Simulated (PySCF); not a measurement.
In2(mu-NH2)2(Cl)4 (Cl4H4In2N2), SMILES [Cl][In]([Cl])[NH2].[In]([Cl])([Cl])[NH2] (of the two monomers; the molecule is their bridged dimer), neutral, multiplicity 1.

The structure is a stationary point at B3LYP-D3(BJ)/def2-SVP. The isomer is the one that the SMILES or the coordinates give; other isomers of the formula were not compared. The def2 effective core potentials stand for the cores of In; spin–orbit coupling is left out. Other conformers were not sampled.

These are PySCF 2.14.0 with TDA-PBE0/def2-SVPD values and carry that method's errors.

Vertical excitations. The molecule is in vacuum. State labels are in the subgroup D2h.

Computed excitation energies, oscillator strengths and character:
```csv
state,symmetry,energy (eV),λ (nm),f,main pairs
S1,B2g,5.27,235,0.000,HOMO→LUMO 95 %
S2,B3g,5.43,228,0.000,HOMO−2→LUMO 89 %
S3,B2u,5.47,227,0.048,HOMO−3→LUMO 88 %
S4,B1g,5.47,227,0.000,HOMO−4→LUMO 88 %
S5,Au,5.47,227,0.000,HOMO−5→LUMO 88 %
S6,B1u,5.47,227,0.199,HOMO−1→LUMO 89 %
T1,B2g,5.01,248,0,HOMO→LUMO 89 %
T2,B1u,5.05,245,0,HOMO−1→LUMO 87 %
```
Triplets are in the Tamm–Dancoff approximation.
